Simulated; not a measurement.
A set of 12 reactions (ligand exchange), with CCSD(T)/CBS values in kJ/mol:

```tsv
reaction	ΔE
`FCSC[SiH3]` + `[CH3][Ga]([CH3])[OH]` → `[CH3][Ga]([CH3])[O][SiH3]` + `CSCF`	-111.0
`[CH3][Ga]([F])[SiH3]` + `CC(=N)O` → `C/C(O)=N\[SiH3]` + `[CH3][GaH][F]`	-22.9
`F/C=N/[SiH3]` + `O[CH2][AlH][Cl]` → `[SiH3]O[CH2][AlH][Cl]` + `N=CF`	-50.5
`[OH][Sc]([OH])[O][SiH3]` + `NN` → `NN[SiH3]` + `[OH][Sc]([OH])[OH]`	77.3
`CB(Cl)B[SiH3]` + `CNC` → `CN(C)B[SiH3]` + `CBCl`	-165.2
`N#CB(F)Cl` + H₂Se → `FB(Cl)[SeH]` + `C#N`	-30.9
`[SiH3][SiH]1CCS1` + `N=CF` → `F/C=N/[SiH3]` + `C1CS[SiH2]1`	-42.9
`C[CH2][AlH][SiH3]` + `[OH][AlH][CH2]F` → `F[CH2][AlH][O][SiH3]` + `C[CH2][AlH2]`	-98.0
`BC(=C)BO` + `[SiH3]N[SiH3]` → `OBN([SiH3])[SiH3]` + `BC=C`	-93.6
`OC(O)(O)[SiH2]F` + `BCS` → `BCS[SiH2]F` + `OC(O)O`	-96.6
`C[BH][Ga]([NH2])[OH]` + `OC=[Se]` → `CBOC=[Se]` + `[NH2][GaH][OH]`	-139.1
`N=C([SiH3])[SiH2]N` + `C[O][Ga]([OH])[Br]` → `C[O][Ga]([Br])[O][SiH3]` + `N=C[SiH2]N`	-107.7
```

Calculated with an electronic-structure code (gas phase, PBE0-D4/def2-TZVP geometries, no zero-point term in ΔE). CBS: MP2 limit from def2 TZ/QZ plus the TZ coupled-cluster correction, frozen cores. This one scheme is used for every species. Double bonds are as drawn, so ΔE can hold a change between cis and trans. DFT in def2-TZVPP. B3LYP here is the variant with VWN-RPA as its local correlation; programs differ in this. For Br, Ga, Sc, Se outer-core shells are correlated without core-valence functions, which leaves a few kJ/mol of doubt a bond. Scalar relativity is left out up to krypton. Each species was taken in one conformer, which may not be the lowest.

Give the mean, mean absolute and largest difference (level minus CCSD(T)/CBS, kJ/mol) for: PBE-D4, B3LYP-D4, ωB97X-V, ωB97M-V, PBE, r2SCAN, PBE0, MP2/def2-TZVPP, CCSD(T)/def2-TZVPP, HF/def2-QZVPP, MP2/def2-QZVPP, SCS-MP2/def2-QZVPP, MP2/CBS(def2), CCSD/CBS(def2). (Estimate.)

Computed: 
```json
{"level": "PBE-D4", "mean": "9.3", "mean absolute": "11.6", "largest": "27.0"}
{"level": "B3LYP-D4", "mean": "0.2", "mean absolute": "3.1", "largest": "7.8"}
{"level": "ωB97X-V", "mean": "0.4", "mean absolute": "2.4", "largest": "-5.6"}
{"level": "ωB97M-V", "mean": "-1.1", "mean absolute": "3.2", "largest": "-6.7"}
{"level": "PBE", "mean": "10.0", "mean absolute": "12.1", "largest": "27.3"}
{"level": "r2SCAN", "mean": "1.6", "mean absolute": "2.6", "largest": "7.1"}
{"level": "PBE0", "mean": "5.9", "mean absolute": "7.6", "largest": "17.6"}
{"level": "MP2/def2-TZVPP", "mean": "-4.6", "mean absolute": "4.7", "largest": "-9.6"}
{"level": "CCSD(T)/def2-TZVPP", "mean": "-0.5", "mean absolute": "1.6", "largest": "4.1"}
{"level": "HF/def2-QZVPP", "mean": "-9.2", "mean absolute": "17.4", "largest": "-33.6"}
{"level": "MP2/def2-QZVPP", "mean": "-4.5", "mean absolute": "4.7", "largest": "-10.1"}
{"level": "SCS-MP2/def2-QZVPP", "mean": "-4.9", "mean absolute": "5.9", "largest": "-14.6"}
{"level": "MP2/CBS(def2)", "mean": "-4.1", "mean absolute": "4.5", "largest": "-9.5"}
{"level": "CCSD/CBS(def2)", "mean": "-0.8", "mean absolute": "2.1", "largest": "-5.2"}
```

The largest T1 diagnostic in the set is 0.017, for `CBOC=[Se]` (customary mark 0.02).

CCSD(T)/CBS is a level of theory with its own doubt, and the functionals carry their triple-zeta basis error, so these figures describe this set and don't rank the functionals.

Wall-clock times of runs on species here (3 to 15 atoms): PBE-D4/def2-TZVPP single point (46 runs), 0.35 to 7 s each on 2 to 4 threads, plus one NVIDIA H100 GPU for 2 of the runs; B3LYP-D4/def2-TZVPP single point (46 runs), 0.35 to 17 s each on 2 to 4 threads, plus one NVIDIA H100 GPU for 2 of the runs; wB97X-V/def2-TZVPP single point (46 runs), 0.85 to 21 s each on 2 to 4 threads, plus one NVIDIA H100 GPU for 2 of the runs; CCSD(T)/def2-QZVPP single point (7 runs), 3.6 s to 5.7 min each on 2 threads, plus one NVIDIA H100 GPU for 3 of the runs; PBE0-D4/def2-TZVP relaxation (46 runs), 1.3 s to 2.7 min each on 2 to 4 threads, plus one NVIDIA H100 GPU for 4 of the runs; PBE0-D4/def2-TZVP vibrational analysis (33 runs), 3.6 s to 9.2 min each on 2 to 4 threads, plus one NVIDIA H100 GPU for 3 of the runs. They ran on various AMD EPYC, Arm Neoverse and Intel Xeon processors (where recorded). Some hosts and some GPUs were shared with other jobs. The program was a development build.
